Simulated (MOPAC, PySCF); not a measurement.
[Cd(OCH3)(NH2)], neutral singlet in the gas phase. 

Cartesian coordinates (Å):
```xyz
9

Cd    -0.0904     0.2224     0.2681
O      0.0998    -1.1787     1.6415
C     -0.9674    -1.9487     2.1098
H     -1.7552    -1.3590     2.6276
H     -0.5841    -2.6761     2.8520
H     -1.4770    -2.5441     1.3208
N     -0.1144     1.5315    -1.2558
H      0.7217     2.1219    -1.2316
H     -0.8972     2.1824    -1.1519
```
Charge 0, multiplicity 1.

All levels are single points at this geometry (r2SCAN-D4/def2-SVP); Pople sets use spherical d functions. Orbital energies aren't observables, and empty levels follow the basis.

B3LYP/6-311+G** (LANL2DZ on Cd) in PySCF gives dipole (D) = 1.94.

Question: Estimate the dipole (D) from each of these levels: B3LYP-D3(BJ)/def2-TZVP in PySCF; PBE-D3(BJ)/def2-TZVP in PySCF; TPSSh-D3(BJ)/def2-TZVP in PySCF; B3LYP/6-31G* (LANL2DZ on Cd) in PySCF; B3LYP/LANL2DZ in PySCF; BP86/6-31G* (LANL2DZ on Cd) in PySCF; M06-2X/6-31G* (LANL2DZ on Cd) in PySCF; PBE/6-31G* (LANL2DZ on Cd) in PySCF; SVWN5/6-31G* (LANL2DZ on Cd) in PySCF; HF/6-31G* (LANL2DZ on Cd) in PySCF; PM6 in MOPAC; PM7 in MOPAC.

Answer: 
```csv
level,dipole (D)
B3LYP-D3(BJ)/def2-TZVP in PySCF,1.82
PBE-D3(BJ)/def2-TZVP in PySCF,1.73
TPSSh-D3(BJ)/def2-TZVP in PySCF,1.77
B3LYP/6-31G* (LANL2DZ on Cd) in PySCF,1.90
B3LYP/LANL2DZ in PySCF,2.21
BP86/6-31G* (LANL2DZ on Cd) in PySCF,1.81
M06-2X/6-31G* (LANL2DZ on Cd) in PySCF,2.02
PBE/6-31G* (LANL2DZ on Cd) in PySCF,1.81
SVWN5/6-31G* (LANL2DZ on Cd) in PySCF,1.85
HF/6-31G* (LANL2DZ on Cd) in PySCF,2.10
PM6 in MOPAC,2.71
PM7 in MOPAC,2.73
```
